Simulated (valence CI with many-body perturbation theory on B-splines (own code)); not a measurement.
**E1 line list for Cf XCII**

Level of theory: relativistic CI+MBPT: five valence electrons over a frozen Dirac-Fock core [He], a basis of 9 s, 9 p, 8 d, 6 f, 3 g, 1 h functions for each j, with the one-electron correlation potential Σ1, the two-electron term Σ2, the three-electron term Σ3, Breit, model QED; selected CI, second order for the rest (own B-spline code, finite nucleus).

No measured spectrum was set against this ion. As an estimate, large intervals hold to a few tenths of a per cent, small ones and those within an open d or f shell to about a per cent. Among the levels kept, up to 1500 cm⁻¹ of a level comes from second order outside the variational space, and about a tenth of that is noise between levels of different J, which matters for small intervals.

Lines 101 to 150 of 278 in falling wavelength, among levels below 23440 eV, chosen from the strongest by gf and those to the six lowest levels. Wavelengths and rates use the calculated energies. Electric multipoles are in the length gauge, E1 and E2 with the static RPA response of the core. Weak lines are less certain than strong ones. Lines between different terms over intervals too small for the method are left out, as are lines whose strength nearly cancels. The highest levels of a list are the least certain.

Levels are named by their leading jj configuration (3d3/2^4 stands for four electrons in 3d with j = 3/2), which in mixed levels can hold well under half, so a name can repeat and another be missing. Letters in brackets count levels of one name in rising energy.

```csv
λ vac (nm),Upper,Lower,A (s⁻¹),S (a.u.)
0.2049,(2s^2 2p1/2^2 4f5/2) J=5/2,(2s^2 2p1/2^2 3d3/2) J=3/2,4.56e+14,1.16e-02
0.2048,(2s 2p1/2 2p3/2^3) J=5/2,(2s^2 2p1/2 2p3/2^2) J=5/2,1.73e+14,4.40e-03
0.2042,(2s 2p1/2 2p3/2^3) J=5/2,(2s^2 2p1/2 2p3/2^2) J=3/2,1.18e+13,2.97e-04
0.2039,(2s 2p1/2 2p3/2^3) J=1/2,(2s^2 2p1/2 2p3/2^2) J=1/2,1.24e+14,1.04e-03
0.2039,(2s 2p1/2 2p3/2^3) J=3/2 [b],(2s^2 2p1/2 2p3/2^2) J=1/2,1.18e+14,1.98e-03
0.2038,(2p1/2^2 2p3/2^3) J=3/2,(2s 2p1/2^2 2p3/2^2) J=3/2,3.68e+14,6.14e-03
0.2038,(2p1/2^2 2p3/2^3) J=3/2,(2s 2p1/2^2 2p3/2^2) J=1/2,8.89e+13,1.49e-03
0.2036,(2s 2p1/2^2 2p3/2 3p3/2) J=5/2 [b],(2s^2 2p1/2^2 3p3/2) J=3/2,2.23e+14,5.57e-03
0.2036,(2p1/2 2p3/2^4) J=1/2,(2s 2p1/2 2p3/2^3) J=3/2 [b],4.96e+14,4.13e-03
0.2035,(2p1/2 2p3/2^4) J=1/2,(2s 2p1/2 2p3/2^3) J=1/2,2.43e+14,2.02e-03
0.2032,(2s 2p1/2^2 2p3/2 3d3/2) J=3/2 [b],(2s^2 2p1/2^2 3d3/2) J=3/2,2.47e+14,4.09e-03
0.2032,(2s 2p1/2^2 2p3/2 3p1/2) J=1/2,(2s^2 2p1/2^2 3p1/2) J=1/2,2.54e+14,2.11e-03
0.2032,(2s 2p3/2^4) J=1/2,(2s^2 2p3/2^3) J=3/2,3.78e+14,3.13e-03
0.2031,(2s 2p1/2^2 2p3/2 3p1/2) J=3/2 [b],(2s^2 2p1/2^2 3p1/2) J=1/2,2.50e+14,4.13e-03
0.2031,(2s 2p1/2^2 2p3/2 3s) J=1/2,(2s^2 2p1/2^2 3s) J=1/2,2.54e+14,2.10e-03
0.2027,(2s 2p1/2^2 2p3/2 3d3/2) J=5/2 [b],(2s^2 2p1/2^2 3d3/2) J=3/2,7.76e+14,1.91e-02
0.2027,(2s 2p1/2^2 2p3/2 3p3/2) J=3/2 [b],(2s^2 2p1/2^2 3p3/2) J=3/2,2.53e+14,4.15e-03
0.2026,(2s 2p1/2^2 2p3/2 3d3/2) J=1/2 [b],(2s^2 2p1/2^2 3d3/2) J=3/2,2.46e+14,2.02e-03
0.2025,(2s 2p1/2^2 2p3/2 3s) J=3/2 [b],(2s^2 2p1/2^2 3s) J=1/2,2.33e+14,3.82e-03
0.2024,(2s 2p1/2^2 2p3/2 3p3/2) J=1/2 [b],(2s^2 2p1/2^2 3p3/2) J=3/2,2.12e+14,1.73e-03
0.2019,(2s 2p1/2^2 2p3/2^2) J=1/2,(2s^2 2p1/2^2 2p3/2) J=3/2,1.95e+14,1.59e-03
0.2019,(2s 2p1/2^2 2p3/2^2) J=3/2,(2s^2 2p1/2^2 2p3/2) J=3/2,3.78e+14,6.14e-03
0.2010,(2s^2 2p1/2^2 4d5/2) J=5/2,(2s^2 2p1/2^2 3p3/2) J=3/2,5.04e+14,1.21e-02
0.2010,(2s 2p1/2 2p3/2^3) J=3/2 [b],(2s^2 2p1/2 2p3/2^2) J=5/2,3.10e+14,4.97e-03
0.2004,(2s 2p1/2 2p3/2^3) J=1/2,(2s^2 2p1/2 2p3/2^2) J=3/2,3.25e+14,2.58e-03
0.2003,(2s 2p1/2 2p3/2^3) J=3/2 [b],(2s^2 2p1/2 2p3/2^2) J=3/2,1.66e+13,2.63e-04
0.1985,(2p1/2^2 2p3/2^3) J=3/2,(2s 2p1/2^2 2p3/2^2) J=5/2,9.89e+13,1.53e-03
0.1752,(2s^2 2p1/2^2 4p1/2) J=1/2,(2s^2 2p1/2^2 3s) J=1/2,3.06e+14,1.62e-03
0.1627,(2s^2 2p1/2^2 4d3/2) J=3/2,(2s^2 2p1/2^2 3p1/2) J=1/2,2.18e+14,1.85e-03
0.1624,(2s^2 2p1/2 2p3/2 3d5/2) J=3/2 [b],(2s^2 2p1/2^2 3p1/2) J=1/2,1.22e+14,1.03e-03
0.1601,(2s^2 2p1/2^2 4p3/2) J=3/2,(2s^2 2p1/2^2 3s) J=1/2,1.02e+14,8.30e-04
0.1130,(2s^2 2p1/2^2 3p3/2) J=3/2,(2s 2p1/2^2 2p3/2^2) J=5/2,1.11e+11,3.17e-07
0.1082,(2s 2p1/2 2p3/2^3) J=3/2 [a],(2s^2 2p1/2^2 2p3/2) J=3/2,7.90e+10,1.98e-07
0.1068,(2s 2p1/2 2p3/2^3) J=1/2,(2s^2 2p1/2^2 2p3/2) J=3/2,3.59e+11,4.32e-07
0.1068,(2s 2p1/2 2p3/2^3) J=3/2 [b],(2s^2 2p1/2^2 2p3/2) J=3/2,2.07e+11,4.97e-07
0.1064,(2s^2 2p1/2^2 3d3/2) J=3/2,(2s^2 2p1/2 2p3/2^2) J=3/2,3.22e+10,7.66e-08
0.1063,(2s 2p3/2^4) J=1/2,(2s^2 2p1/2 2p3/2^2) J=3/2,4.74e+11,5.63e-07
0.08462,(2s^2 2p1/2 2p3/2 3p1/2) J=3/2 [a],(2s 2p1/2^2 2p3/2^2) J=1/2,1.61e+11,1.93e-07
0.08411,(2s^2 2p1/2 2p3/2 3p1/2) J=3/2 [b],(2s 2p1/2^2 2p3/2^2) J=1/2,1.98e+12,2.33e-06
0.08369,(2s^2 2p1/2 2p3/2 3p1/2) J=3/2 [a],(2s 2p1/2^2 2p3/2^2) J=5/2,1.37e+11,1.58e-07
0.08364,(2s^2 2p1/2 2p3/2 3p1/2) J=5/2,(2s 2p1/2^2 2p3/2^2) J=5/2,5.10e+11,8.83e-07
0.08319,(2s^2 2p1/2 2p3/2 3p1/2) J=3/2 [b],(2s 2p1/2^2 2p3/2^2) J=5/2,2.55e+12,2.90e-06
0.08251,(2s 2p1/2^2 2p3/2 3s) J=3/2 [a],(2s 2p1/2^2 2p3/2^2) J=1/2,3.38e+14,3.75e-04
0.08214,(2s^2 2p1/2 2p3/2 3s) J=3/2 [a],(2s^2 2p1/2 2p3/2^2) J=1/2,1.99e+12,2.18e-06
0.08206,(2s^2 2p1/2 2p3/2 3s) J=1/2,(2s^2 2p1/2 2p3/2^2) J=1/2,3.47e+14,1.89e-04
0.08199,(2s^2 2p1/2 2p3/2 3s) J=3/2 [b],(2s^2 2p1/2 2p3/2^2) J=1/2,3.45e+14,3.75e-04
0.08197,(2s 2p1/2^2 2p3/2 3s) J=1/2,(2s 2p1/2^2 2p3/2^2) J=3/2,8.54e+14,4.64e-04
0.08196,(2s 2p1/2^2 2p3/2 3s) J=1/2,(2s 2p1/2^2 2p3/2^2) J=1/2,3.55e+14,1.93e-04
0.08188,(2s 2p1/2^2 2p3/2 3s) J=3/2 [b],(2s 2p1/2^2 2p3/2^2) J=3/2,4.52e+14,4.90e-04
0.08187,(2s 2p1/2^2 2p3/2 3s) J=5/2,(2s 2p1/2^2 2p3/2^2) J=5/2,4.85e+14,7.89e-04
```

Cost: the run behind this took 2.4 min of wall time on one thread of Arm Neoverse V2. The host was shared, so the time is rough.
